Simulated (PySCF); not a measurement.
**A survey of ¹⁵N NMR shifts**

A single conformation, rapidly exchanging positions averaged, in vacuum, no relativistic terms. GIAO PBE0/pcSseg-1 shieldings; GFN2-xTB geometry; PySCF 2.14.

Shieldings were converted by a linear fit to measured shifts: ¹⁵N (scatter 6.3 ppm rms vs CH3NO2, solution or neat liquid). A few per cent of atoms miss by over 2 rms, more outside the fitted compound classes.

Give the ¹⁵N shifts of `N#C[Si@@H]1NCCN1C=O`, `CN([SiH3])C[Si](F)(F)F`, `O[SiH2]Nc1cncnc1`, `FC(F)(F)[SiH2]CN[SiH3]`, `N[SiH2]C[SiH2]C(F)(F)F`, `N[Si@@H](C[SiH3])C(F)(F)F`.

## Answers


```csv
compound,environment,δ (ppm)
[N:1]#[C:2][Si@@H:3]1[NH:4][CH2:5][CH2:6][N:7]1[CH:8]=[O:9],N1: nitrile nitrogen,-67.8
[N:1]#[C:2][Si@@H:3]1[NH:4][CH2:5][CH2:6][N:7]1[CH:8]=[O:9],N7: amide-type nitrogen,-271.3
[N:1]#[C:2][Si@@H:3]1[NH:4][CH2:5][CH2:6][N:7]1[CH:8]=[O:9],"N4: nitrogen bonded to C, Si, H, in a 5-membered ring",-368.4
CN([SiH3])C[Si](F)(F)F,"nitrogen bonded to 2 C, Si",-389.4
[OH:1][SiH2:2][NH:3][c:4]1[cH:5][n:6][cH:7][n:8][cH:9]1,N6/8: pyridine-type ring nitrogen (×2),-85.8
[OH:1][SiH2:2][NH:3][c:4]1[cH:5][n:6][cH:7][n:8][cH:9]1,N3: aniline-type nitrogen,-321.2
FC(F)(F)[SiH2]CN[SiH3],"nitrogen bonded to C, Si, H",-389.5
N[SiH2]C[SiH2]C(F)(F)F,"nitrogen bonded to Si, 2 H",-384.7
N[Si@@H](C[SiH3])C(F)(F)F,"nitrogen bonded to Si, 2 H",-382.3
```

Timing: 6 timed runs behind this (PBE0/pcSseg-1 NMR shielding; inputs of 16 atoms) took 53 to 78 s of wall time each (median 57 s), on one thread of Arm Neoverse N1. The hosts were shared with other jobs, which can slow a run.
